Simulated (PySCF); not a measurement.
**Ra²⁺ (radium, charge +2) across methods**

[Rn], closed-shell 1S. Computed with PySCF 2.14 in aug-cc-pVDZ-X2C (9s8p6d1f, 70 functions), with the spin-free X2C one-electron Hamiltonian (Gaussian nucleus).

| method | E (hartree) | mean ε 5d (eV) | mean ε 6s (eV) | mean ε 6p (eV) | Σ⟨r²⟩ (bohr²) | ⟨S²⟩ |
| --- | --- | --- | --- | --- | --- | --- |
| PBE0 | -24977.89 | -85.018 | -49.690 | -30.409 | 57.90 | 0.000 |
| UHF | -24971.28720 | -93.504 | -55.927 | -33.656 | 58.13 | 0.000 |
| PBEsol | -24971.31 | -81.623 | -47.229 | -28.952 | 57.89 | 0.000 |
| MN15 | -24994.80 | -84.675 | -51.183 | -31.287 | 57.74 | 0.000 |
| LDA | -24963.67 | -81.820 | -47.468 | -29.121 | 57.91 | 0.000 |
| r2SCAN | -24978.00 | -82.846 | -47.913 | -29.296 | 57.89 | 0.000 |
| PBE | -24978.31 | -81.648 | -47.146 | -28.906 | 57.95 | 0.000 |
| r2SCAN0 | -24977.68 | -85.858 | -50.225 | -30.663 | 57.88 | 0.000 |

Spin-orbit coupling, which splits the p, d and f shells strongly at this Z, is absent.
